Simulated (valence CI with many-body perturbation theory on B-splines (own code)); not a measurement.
Values are calculated unless marked as measured or tabulated.
**Energy levels of Cf LXVIII**

Level of theory: relativistic CI+MBPT: three valence electrons over a frozen Dirac-Fock core [Ar] 3d10, a basis of 11 s, 11 p, 10 d, 8 f, 5 g, 2 h functions for each j, with the one-electron correlation potential Σ1, the two-electron term Σ2, the three-electron term Σ3, Breit, model QED; selected CI, second order for the rest, scaled by the run's own slope (own B-spline code, finite nucleus).

The last digits are not significant, and no measured levels were compared; by estimate large intervals hold to a few tenths of a per cent, small ones and those within an open d or f shell to about a per cent.

Levels 46 to 90 of 171, with energies above the lowest level, (4s^2 4p1/2) J=1/2. "Leading %" is the weight of the configuration and term that name the level; weights of strongly mixed levels are sums over their largest components and can fall short. In the jj column 3d3/2^4 stands for four electrons in 3d with j = 3/2.

```csv
No.,Configuration,Term,J,E (eV),Leading %,Leading jj,Second component
46,4s4p4d,²D°,5/2,1381.2,45,4s 4p3/2 4d5/2 (99 %),40 % 4s4p4d ⁴P°
47,4s4p4d,²F°,7/2,1388.8,55,4s 4p3/2 4d5/2 (97 %),34 % 4s4p4d ⁴D°
48,4s4p4d,²D°,3/2,1390.6,44,4s 4p3/2 4d5/2 (96 %),38 % 4s4p4d ²P°
49,4s4p4d,²F°,7/2,1400.6,64,4s 4p3/2 4d5/2 (99 %),27 % 4s4p4d ⁴D°
50,4p²4f,²F°,7/2,1405.8,37,4p1/2^2 4f7/2 (99 %),17 % 4p²4f ⁴F°
51,4s4p4d,²P°,1/2,1407.2,84,4s 4p3/2 4d5/2 (97 %),8 % 4s4p4d ⁴D°
52,4s4p4d,²P°,3/2,1413.0,73,4s 4p3/2 4d5/2 (99 %),10 % 4s4p4d ⁴P°
53,4s4p4d,²D°,5/2,1417.7,61,4s 4p3/2 4d5/2 (97 %),23 % 4s4p4d ²F°
54,4p²4d,²F,5/2,1454.0,49,4p1/2 4p3/2 4d3/2 (97 %),40 % 4p²4d ⁴F
55,4p²4d,⁴F,3/2,1457.5,41,4p1/2 4p3/2 4d3/2 (99 %),25 % 4p²4d ⁴D
56,4p²4d,⁴D,1/2,1458.1,81,4p1/2 4p3/2 4d3/2 (99 %),16 % 4p²4d ²P
57,4p²4d,²G,7/2,1464.4,54,4p1/2 4p3/2 4d3/2 (97 %),25 % 4p²4d ²F
58,4p²4d,²D,3/2,1482.9,41,4p1/2 4p3/2 4d3/2 (96 %),27 % 4p²4d ²P
59,4p²4d,²D,5/2,1484.6,36,4p1/2 4p3/2 4d3/2 (94 %),18 % 4p²4d ⁴F
60,4p²4d,²P,1/2,1485.6,37,4p1/2 4p3/2 4d3/2 (95 %),34 % 4p²4d ⁴P
61,4s4d²,⁴F,3/2,1540.9,74,4s 4d3/2^2 (96 %),21 % 4s4d² ²D
62,4p²4d,⁴D,7/2,1545.6,49,4p1/2 4p3/2 4d5/2 (99 %),34 % 4p²4d ⁴F
63,4s4d²,⁴F,5/2,1550.4,39,4s 4d3/2^2 (88 %),26 % 4s4d² ²D
64,4p²4d,²G,9/2,1550.4,62,4p1/2 4p3/2 4d5/2 (95 %),33 % 4p²4d ⁴F
65,4p²4d,²P,3/2,1555.2,50,4p1/2 4p3/2 4d5/2 (97 %),22 % 4p²4d ⁴P
66,4p²4d,²D,5/2,1557.5,38,4p1/2 4p3/2 4d5/2 (91 %),25 % 4p²4d ²F
67,4s4d²,⁴P,1/2,1560.6,52,4s 4d3/2^2 (94 %),32 % 4s4d² ²S
68,4p²4d,⁴P,5/2,1570.7,42,4p1/2 4p3/2 4d5/2 (96 %),29 % 4p²4d ²D
69,4p²4d,²F,7/2,1571.0,62,4p1/2 4p3/2 4d5/2 (93 %),18 % 4p²4d ⁴F
70,4p²4d,²D,3/2,1576.7,60,4p1/2 4p3/2 4d5/2 (95 %),18 % 4p²4d ²P
71,4p²4d,²P,1/2,1577.1,53,4p1/2 4p3/2 4d5/2 (95 %),38 % 4p²4d ²S
72,4s4d²,⁴F,7/2,1621.8,51,4s 4d3/2 4d5/2 (64 %),12 % 4s4p4f ⁴F
73,4s4d²,⁴F,5/2,1625.0,35,4s 4d3/2 4d5/2 (69 %),18 % 4s4d² ⁴P
74,4s4d²,²G,9/2,1626.8,39,4s 4d3/2 4d5/2 (51 %),23 % 4s4p4f ⁴G
75,4s4d²,⁴P,3/2,1630.8,67,4s 4d3/2 4d5/2 (85 %),11 % 4s4d² ²D
76,4s4d²,²G,7/2,1636.4,37,4s 4d3/2 4d5/2 (71 %),18 % 4s4d² ²F
77,4s4p4f,⁴D,3/2,1638.2,42,4s 4p3/2 4f5/2 (70 %),23 % 4s4p4f ⁴F
78,4s4p4f,⁴F,5/2,1639.0,27,4s 4p3/2 4f5/2 (57 %),23 % 4s4d² ⁴P
79,4s4p4f,⁴F,7/2,1640.3,31,4s 4p3/2 4f5/2 (65 %),18 % 4s4p4f ²F
80,4s4p4f,⁴D,1/2,1641.3,99,4s 4p3/2 4f5/2 (99 %),
81,4s4d²,²F,5/2,1643.8,48,4s 4d3/2 4d5/2 (72 %),13 % 4s4d² ⁴F
82,4s4d²,²P,3/2,1648.4,33,4s 4d3/2 4d5/2 (70 %),22 % 4s4d² ²D
83,4s4p4f,⁴F,9/2,1651.3,35,4s 4p3/2 4f5/2 (34 %),29 % 4s4p4f ⁴G
84,4s4d²,²P,1/2,1652.9,64,4s 4d3/2 4d5/2 (92 %),28 % 4s4d² ⁴P
85,4s4p4f,²F,5/2,1659.4,57,4s 4p3/2 4f5/2 (72 %),22 % 4s4p4f ⁴D
86,4s4p4f,⁴G,11/2,1660.6,100,4s 4p3/2 4f7/2 (100 %),
87,4s4p4f,²F,7/2,1663.4,42,4s 4p3/2 4f7/2 (84 %),22 % 4s4p4f ⁴D
88,4s4p4f,²D,3/2,1666.8,65,4s 4p3/2 4f5/2 (91 %),18 % 4s4p4f ⁴F
89,4s4p4f,²G,9/2,1666.9,48,4s 4p3/2 4f7/2 (60 %),29 % 4s4p4f ⁴F
90,4s4p4f,²G,7/2,1673.0,33,4s 4p3/2 4f5/2 (59 %),15 % 4s4d² ²G
```

Time and hardware: the run behind this needed 88 s (wall time) on one thread of Arm Neoverse V2. The host was shared with other jobs, which can slow a run.
